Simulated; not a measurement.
Program: an electronic-structure code.

Input:

```yaml
crystal:
  lattice:
    - [6.46, 0.0, 0.0]
    - [3.23, 5.594524, 0.0]
    - [0.0, 0.0, 17.14539]
  atoms:
    - { symbol: Zr, position: [0.0, 0.0, 0.0583247] }
    - { symbol: Zr, position: [0.5, 0.0, 0.0583247] }
    - { symbol: Zr, position: [0.0, 0.5, 0.0583247] }
    - { symbol: Zr, position: [0.5, 0.5, 0.0583247] }
    - { symbol: Zr, position: [-0.17239583, 0.33009937, 0.20193578] }
    - { symbol: Zr, position: [0.34224432, 0.33015353, 0.20192699] }
    - { symbol: Zr, position: [-0.1573894, 0.81472747, 0.19943808] }
    - { symbol: Zr, position: [0.32713792, 0.8456989, 0.19686164] }
    - { symbol: Zr, position: [-0.00363475, -0.01350607, 0.3464989] }
    - { symbol: Zr, position: [0.51724168, -0.01359868, 0.34649554] }
    - { symbol: Zr, position: [0.0181841, 0.46363814, 0.35069875] }
    - { symbol: Zr, position: [0.48674845, 0.52624896, 0.3530513] }
    - { symbol: "N", position: [0.32420789, 0.85160899, 0.41679288] }
    - { symbol: O, position: [0.19153102, 1.1169942, 0.42078853] }
basis:
  ecutwfc: 420.0
kpoints:
  mp_grid: { grid: [4, 4, 1] }
hamiltonian:
  xc: pbe
  dispersion: d3bj
scf:
  occupations: { method: gaussian, width: 0.1 }
  lower_state_search: "off"
  max_iter: 5
neb:
  images: 3
  f_tol: 0.05
  max_iterations: 8
  order_check: false
  constraints: [{ sites: [0, 1, 2, 3] }]
  final_atoms:
    - { symbol: Zr, position: [0.0, 0.0, 0.0583247] }
    - { symbol: Zr, position: [0.5, 0.0, 0.0583247] }
    - { symbol: Zr, position: [0.0, 0.5, 0.0583247] }
    - { symbol: Zr, position: [0.5, 0.5, 0.0583247] }
    - { symbol: Zr, position: [-0.15775568, 0.33015353, 0.20192699] }
    - { symbol: Zr, position: [0.32760417, 0.33009937, 0.20193578] }
    - { symbol: Zr, position: [-0.17286208, 0.8456989, 0.19686164] }
    - { symbol: Zr, position: [0.3426106, 0.81472747, 0.19943808] }
    - { symbol: Zr, position: [0.01724168, -0.01359868, 0.34649554] }
    - { symbol: Zr, position: [0.49636525, -0.01350607, 0.3464989] }
    - { symbol: Zr, position: [-0.01325155, 0.52624896, 0.3530513] }
    - { symbol: Zr, position: [0.5181841, 0.46363814, 0.35069875] }
    - { symbol: "N", position: [0.82420789, 0.85160899, 0.41679288] }
    - { symbol: O, position: [0.69153102, 1.1169942, 0.42078853] }
```

Run as:

```bash
$ dft run input.yaml --threads 4 --pin off --max-ram 10240MiB --backend cpu --events-out ev --progress --plain --runs-dir out
```

Question: Does this input run?

Answer: The calculation stopped without meeting its thresholds.

```
[...]
Error: did not converge after 5 iterations: dr2 = 9.40e-5 (threshold 1.00e-7), under the density mixer `msr1`, which `scf.mixing.algorithm: auto` chose by the deck's other keys (type `scf.mixing.algorithm: msr1` to keep it); raise `scf.max_iter`, which need not help a stalled SCF, or adjust the mixing (`scf.mixing`) or, under a smearing, its width (`scf.occupations.width`, in either direction: another width is another result); this run sums exchange and correlation on more points than the dense …
```

The PBE-D3(BJ) path search behind this (14 atoms in its input) lasted 6.3 s of wall time on 4 threads of Intel Xeon Platinum 8488C (Sapphire Rapids), with a peak memory of 1.6 GiB. The host was shared, and the program was a development build.
